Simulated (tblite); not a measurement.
Input of a run (GFN2-xTB geometry optimisation, gas phase (tblite 0.8.0)), started from a force field or distance geometry:
```
{"job": {"kind": "relax", "xc": "GFN2-xTB", "basis": "xTB"}, "charge": 0, "multiplicity": 1}
F      2.801600     0.125600     1.643000
C      2.781700     0.707500     0.365700
S      1.138000     1.060700    -0.213600
C      0.147900    -0.390000    -0.605900
C     -0.959200    -0.599900     0.429200
Si    -2.539100     0.048300    -0.346600
H      3.359800     1.660000     0.499500
H      3.395900     0.087900    -0.309100
H      0.734700    -1.325200    -0.695500
H     -0.383800    -0.212500    -1.562500
H     -1.011800    -1.695000     0.634400
H     -0.702000    -0.055400     1.340500
H     -2.395400     1.503000    -0.466100
H     -3.721400    -0.323800     0.417500
H     -2.651300    -0.583100    -1.669400
```

Output (eV, eV/Å):
```
step      E/eV     max force
  0    -562.82482    1.633
  1    -562.94813    0.791
  2    -563.00402    0.583
  3    -563.03597    0.580
  4    -563.08520    0.679
  5    -563.10817    0.449
  6    -563.12527    0.343
  7    -563.13622    0.295
  8    -563.14999    0.452
  9    -563.16908    0.606
 10    -563.19199    0.547
 11    -563.21241    0.355
 12    -563.22908    0.312
 13    -563.24492    0.312
 14    -563.25925    0.312
 15    -563.27085    0.266
 16    -563.27796    0.154
 17    -563.28163    0.147
 18    -563.28406    0.147
 19    -563.28656    0.120
 20    -563.28888    0.098
 21    -563.29032    0.083
 22    -563.29108    0.067
 23    -563.29171    0.073
 24    -563.29254    0.084
 25    -563.29348    0.101
 26    -563.29425    0.075
 27    -563.29482    0.066
 28    -563.29539    0.071
 29    -563.29608    0.065
 30    -563.29686    0.081
 31    -563.29770    0.081
 32    -563.29872    0.081
 33    -563.30022    0.096
 34    -563.30242    0.132
 35    -563.30542    0.151
 36    -563.30891    0.153
 37    -563.31232    0.212
 38    -563.31588    0.243
 39    -563.32064    0.231
 40    -563.32653    0.199
 41    -563.33209    0.171
 42    -563.33564    0.142
 43    -563.33823    0.125
 44    -563.34082    0.199
 45    -563.34387    0.194
 46    -563.34674    0.135
 47    -563.34912    0.094
 48    -563.35020    0.099
 49    -563.35195    0.099
 50    -563.35444    0.095
 51    -563.35538    0.090
 52    -563.35636    0.073
 53    -563.35724    0.078
 54    -563.35831    0.092
 55    -563.35918    0.093
 56    -563.35984    0.059
 57    -563.36036    0.057
 58    -563.36099    0.069
 59    -563.36192    0.104
 60    -563.36306    0.100
 61    -563.36406    0.068
 62    -563.36485    0.077
 63    -563.36568    0.084
 64    -563.36688    0.099
 65    -563.36850    0.095
 66    -563.37009    0.096
 67    -563.37138    0.111
 68    -563.37281    0.120
 69    -563.37515    0.124
 70    -563.38103    0.163
 71    -563.38526    0.171
 72    -563.38702    0.399
 73    -563.39249    0.153
 74    -563.39538    0.125
 75    -563.39973    0.201
 76    -563.40154    0.097
 77    -563.40273    0.058
 78    -563.40343    0.058
 79    -563.40384    0.057
 80    -563.40504    0.066
 81    -563.40616    0.096
 82    -563.40724    0.098
 83    -563.40813    0.077
 84    -563.40906    0.120
 85    -563.41055    0.103
 86    -563.41285    0.155
 87    -563.41547    0.148
 88    -563.41693    0.225
 89    -563.41955    0.100
 90    -563.42039    0.047
 91    -563.42086    0.078
 92    -563.42118    0.052
 93    -563.42155    0.053
 94    -563.42225    0.048
 95    -563.42262    0.062
 96    -563.42317    0.044
 97    -563.42361    0.044
 98    -563.42389    0.031
 99    -563.42404    0.027
100    -563.42415    0.032
101    -563.42429    0.027
102    -563.42451    0.030
103    -563.42477    0.031
104    -563.42496    0.029
105    -563.42505    0.030
106    -563.42512    0.028
107    -563.42520    0.024
108    -563.42534    0.028
109    -563.42553    0.039
110    -563.42573    0.047
111    -563.42593    0.041
112    -563.42616    0.038
113    -563.42643    0.038
114    -563.42664    0.028
115    -563.42674    0.017
116    -563.42678    0.017
117    -563.42683    0.018
118    -563.42690    0.019
119    -563.42701    0.026
120    -563.42713    0.027
121    -563.42724    0.022
122    -563.42732    0.019
123    -563.42740    0.021
124    -563.42750    0.023
125    -563.42762    0.032
126    -563.42777    0.029
127    -563.42793    0.024
128    -563.42811    0.027
129    -563.42828    0.031
130    -563.42844    0.034
131    -563.42858    0.034
132    -563.42867    0.027
133    -563.42873    0.029
134    -563.42880    0.024
135    -563.42890    0.029
136    -563.42906    0.038
137    -563.42933    0.039
138    -563.42972    0.052
139    -563.43018    0.068
140    -563.43065    0.071
141    -563.43110    0.083
142    -563.43123    0.072
143    -563.43164    0.044
144    -563.43178    0.025
145    -563.43191    0.023
146    -563.43200    0.028
147    -563.43215    0.038
148    -563.43229    0.037
149    -563.43244    0.032
150    -563.43253    0.026
151    -563.43261    0.017
152    -563.43266    0.013
153    -563.43269    0.009
```

Q: Summarise the run.

A: The energy falls by 14.0 kcal/mol over 153 L-BFGS steps, the largest force on an atom goes from 1.63 to 0.009 eV/Å, and the atoms move by 0.992 Å rms after alignment. The bond that changes most is F1–C2 (alkyl fluorine to sp3 C–F carbon), which shortens by 0.039 Å. Bonds longer at the end by more than 0.005 Å: 4 of 14; shorter: 9. Among the angles that change most is C2–S3–C4, from 114.8° to 100.5°. Among the dihedrals that turn most is H9–C4–C5–H12, from 107° to 51°. The energy never rose by more than 1e-5 eV on the way. The first step brought 20 % of the lowering.

Q: What are the final bond lengths?

A: F1–C2 1.365 Å, C2–S3 1.810 Å, S3–C4 1.825 Å, C4–C5 1.515 Å, C5–Si6 1.911 Å, C2–H7 1.092 Å, C2–H8 1.093 Å, C4–H9 1.093 Å, C4–H10 1.090 Å, C5–H11 1.092 Å, C5–H12 1.091 Å, Si6–H13 1.458 Å, Si6–H14 1.464 Å, Si6–H15 1.465 Å. Numbering counts from 1 in the input's order; the species is `FCSCC[SiH3]`.

Hardware: an Arm Neoverse N1 with one thread, on a shared host. Cost: 1.6 s of wall time.

Its GFN2-xTB frequencies are all real (lowest 54 cm⁻¹). The numbers are those of one conformer.

These are computed values.
